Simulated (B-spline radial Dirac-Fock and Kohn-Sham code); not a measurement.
**Magnetic form factor of the 5d shell of Rf³⁰⁺**

System: rutherfordium as Rf³⁰⁺, configuration [Xe] 4f14 5d6 (predicted ground configuration).

These are calculated numbers from a radial finite-basis atomic code; the model is Dirac-Fock densities. ⟨j_K⟩ is the integral of the 5d radial density with the spherical Bessel function j_K(4πsr), s = sin θ/λ.

```
s (Å⁻¹)     ⟨j0⟩     ⟨j2⟩    ⟨j4⟩
      0   1.0000   0.0000  0.0000
   0.05   0.9923   0.0031  0.0000
    0.1   0.9696   0.0121  0.0000
   0.15   0.9327   0.0266  0.0002
    0.2   0.8830   0.0458  0.0008
   0.25   0.8223   0.0686  0.0018
    0.3   0.7528   0.0940  0.0036
   0.35   0.6768   0.1205  0.0063
    0.4   0.5970   0.1469  0.0101
   0.45   0.5157   0.1719  0.0153
    0.5   0.4353   0.1944  0.0217
    0.6   0.2855   0.2282  0.0384
    0.7   0.1604   0.2435  0.0591
    0.8   0.0673   0.2392  0.0815
    0.9   0.0073   0.2179  0.1027
      1  -0.0230   0.1843  0.1201
    1.1  -0.0300   0.1442  0.1315
    1.2  -0.0213   0.1032  0.1357
    1.4   0.0156   0.0349  0.1233
    1.6   0.0472  -0.0023  0.0916
```

Radial moments of the shell: ⟨r²⟩ = 0.4178, ⟨r⁴⟩ = 0.2425, ⟨r⁶⟩ = 0.1788 in powers of bohr.
